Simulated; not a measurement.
Results at the PBE0-D4/def2-TZVP geometry: HOMO energy (PBE/def2-TZVPP) -6.76 eV; HOMO energy (B3LYP/def2-TZVPP) -7.78 eV; size of the dipole moment (ωB97M-V/def2-TZVPP) 1.60 D.

Each molecule was computed in one conformer, which needn't be the lowest.

**Question.** Which molecule gave them?
A. `C[SiH2][SiH](C)F`
B. `C[SiH]([SiH3])CF`
C. `CC([SiH3])[SiH2]F`
D. `F[SiH2]OC[SiH3]`

**Answer.** B. The others give `C[SiH2][SiH](C)F`: -6.56, -7.56, 1.13; `CC([SiH3])[SiH2]F`: -7.21, -8.29, 1.18; `F[SiH2]OC[SiH3]`: -7.09, -8.29, 1.24.

B3LYP here is the variant with VWN-RPA as its local correlation; programs differ in this.

Wall time of a run on species here: PBE0-D4/def2-TZVP vibrational analysis, 1.8 min. It ran on 4 threads of AMD EPYC 9R45. Shared host; development build.
